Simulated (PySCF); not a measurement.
C3H10AlN, singlet, at a GFN2-xTB geometry (such geometries of metal compounds can be far from the true shape); PBE0/6-31G, IEF-PCM(water) (PySCF).

A correct input:

PySCF was given this input:
```python
from pyscf import gto, scf, dft, solvent

mol = gto.Mole()
mol.atom = '''
    Al   -0.096817   -0.431211    1.759929
    H    -1.503751   -0.121426    2.318779
    H     0.668906   -1.628647    2.360907
    N     0.631321    0.547702    0.459332
    C     0.418548    0.222152   -0.949762
    C    -0.208037   -1.162002   -1.000112
    C    -0.483402    1.253913   -1.629753
    H     1.147109    1.418763    0.533744
    H     1.384058    0.200171   -1.477995
    H    -0.423626   -1.475637   -2.018356
    H     0.461620   -1.883912   -0.531302
    H    -1.139728   -1.145520   -0.425433
    H    -0.639000    0.995902   -2.674751
    H    -1.445066    1.284279   -1.121777
    H    -0.033792    2.243484   -1.580458
'''
mol.basis = '6-31g'
mol.charge = 0
mol.spin = 0
mol.verbose = 4
mol.build()

mf = dft.RKS(mol)
mf.xc = 'pbe0'
mf = mf.PCM()
mf.with_solvent.method = 'IEF-PCM'
mf.with_solvent.eps = 78.3553
mf.kernel()
```

It converges to -417.10878 Eh.

Edit:
```diff
 mf.with_solvent.method = 'IEF-PCM'
-mf.with_solvent.eps = 78.3553
+mf.with_solvent.eps = 1.78
 mf.kernel()
```

Task: Predict the outcome of the edited job.

Result: The optical dielectric constant of water was typed for the static one. The run ends without an error, but with the wrong result: -417.10240 Eh against -417.10878 Eh for the correct input (4.00 kcal/mol).

Edit:
```diff
 mf = mf.PCM()
-mf.with_solvent.method = 'IEF-PCM'
+mf.with_solvent.method = 'IEFPCM-SMD'
 mf.with_solvent.eps = 78.3553
```

Task: What does the program do after this edit?

Result: The model's name is misspelt. The program stops before any SCF cycle: `RuntimeError: Unknown implicit solvent model: IEFPCM-SMD`.
